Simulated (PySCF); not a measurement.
Work out the structure from these simulated measurements.

Elements present: C, F, H and N. Monoisotopic mass: 111.0484 u.

* Dipole: 1.64 D [wB97X-D/def2-SVPD]
* Polarisability: 78.8 au [wB97X-D/def2-SVPD]
* Triplet: lowest triplet excitation (Tamm–Dancoff): 3.94 eV [TDA wB97X-D/def2-SVPD]
* UV, first state: lowest singlet excitation: 4.97 eV (250 nm, f = 0.046) [TDDFT wB97X-D/def2-SVPD]
* 1H NMR: chemical shifts (computed TMS as zero) by class: 7.05 (1 H), 7.02 (1 H), 6.67 (1 H), 6.67 (1 H), 3.20 (2 H) ppm [GIAO PBE0/pcSseg-1]
* 13C NMR: chemical shifts (computed TMS as zero) by class: 156.9 (1 C), 140.0 (1 C), 129.7 (1 C), 121.2 (1 C), 120.2 (1 C), 118.0 (1 C) ppm [GIAO PBE0/pcSseg-1]
* Valence photoelectron: vertical ionisation energy: 8.03 eV [ΔSCF wB97X-D/def2-SVPD]
* UV, strongest line: among the 10 lowest singlet transitions: S6 at 6.91 eV (179 nm, f = 0.474) [TDDFT wB97X-D/def2-SVPD]
* Couplings: largest of the computed one-bond spin–spin couplings (means over like bonds): 19F–13C -299.2, 13C–1H +171.3, 13C–1H +167.4, 13C–1H +166.7, 13C–1H +163.5, 15N–1H -87.4 (×2), 13C–13C +81.5, 13C–13C +76.8 Hz [B3LYP/pcJ-1, spin–dipole term left out for some pairs]
* Rotational structure: rotational constants A, B, C: 3.332, 2.220, 1.333 GHz [PBE0-D3(BJ)/def2-SVP]

Electronic properties: PySCF, gas phase, density fitting. Levels stand in brackets. Isolated species at its PBE0-D3(BJ)/def2-SVP geometry, gas phase. Each NMR value is the plain mean over a class of atoms that symmetry, rotation or inversion makes alike.

Question: Which formula fits the mass and the elements?

Answer: C6H6FN (calculated 111.0484). No other formula that holds each of these elements comes within 0.0003 u with a fitting electron parity and a possible valence count.

Question: Propose a structure and show how it fits.

Answer: Numbering: `[NH2:1][c:2]1[cH:3][cH:4][cH:5][cH:6][c:7]1[F:8]`. Its formula, C6H6FN, gives 4 degrees of unsaturation: 1 ring and 3 π bonds in the structure found (Kekulé form). 6 carbons fall into 6 classes; from least to most shielded: aromatic C–F carbon [C7] (156.9 ppm), aromatic carbon bearing nitrogen [C2] (140.0 ppm), aromatic CH carbon [C4] (129.7 ppm), aromatic CH carbon [C5] (121.2 ppm), aromatic CH carbon [C6] (120.2 ppm), aromatic CH carbon [C3] (118.0 ppm). Hydrogen classes from least to most shielded: 1 H on an aromatic CH carbon, C6 (7.05 ppm), 1 H on an aromatic CH carbon, C4 (7.02 ppm), 1 H on an aromatic CH carbon, C5 (6.67 ppm), 1 H on an aromatic CH carbon, C3 (6.67 ppm), 2 H on an aniline-type nitrogen, N1 (3.20 ppm, a mean of values up to 0.6 ppm apart in this geometry). The couplings run between: -299.2 Hz, aryl fluorine [F8] and aromatic C–F carbon [C7]; +171.3 Hz, aromatic CH carbon [C5] and its hydrogen; +167.4 Hz, aromatic CH carbon [C6] and its hydrogen; +166.7 Hz, aromatic CH carbon [C4] and its hydrogen; +163.5 Hz, aromatic CH carbon [C3] and its hydrogen; -87.4 Hz, aniline-type nitrogen [N1] and its hydrogen (with 1 like pair); +81.5 Hz, aromatic CH carbon [C6] and aromatic C–F carbon [C7]; +76.8 Hz, aromatic carbon bearing nitrogen [C2] and aromatic C–F carbon [C7]. The first electron is taken from the HOMO, whose largest Löwdin shares are 0.25 on the aniline-type nitrogen, 0.17 on an aromatic CH carbon, 0.15 on the aromatic carbon bearing nitrogen and 0.12 on the aromatic C–F carbon. By its constants the optimised geometry is an asymmetric top. Structure: `NC1=CC=CC=C1F`. Computed isomers that give other values at the same levels: `Nc1ccc(F)cc1` (rotational constant A: 5.617 GHz; this holds for the one conformer computed); `C=C(F)C/C=C\C#N` (rotational constant A: 4.451 GHz; this holds for the one conformer computed); `Nc1cccc(F)c1` (13C chemical shifts (computed TMS as zero) by class: 172.0 (1 C), 153.1 (1 C), 136.3 (1 C), 111.4 (1 C), 108.2 (1 C), 103.4 (1 C) ppm). The assignments are read from this structure; whether some other isomer fits the data as well wasn't checked.

Conformer computed: `[NH2:1][c:2]1[cH:3][cH:4][cH:5][cH:6][c:7]1[F:8]`: H–N1–C2–C3 163°, H–N1–C2–C3 24°.

Wall time of the runs with 14 atoms in the input: PBE0/pcSseg-1 NMR shielding (2 runs), 19 to 22 s each; B3LYP/pcJ-1 indirect spin-spin coupling, 72 s; PBE0-D3(BJ)/def2-SVP geometry optimisation (3 runs), 42 s to 1.8 min each; TDDFT wB97X-D/def2-SVPD, 2 min. They ran on one thread of Arm Neoverse N1 or Arm Neoverse V1 (where recorded). This isn't a like-for-like benchmark. Some hosts were shared with other jobs, which can slow a run.
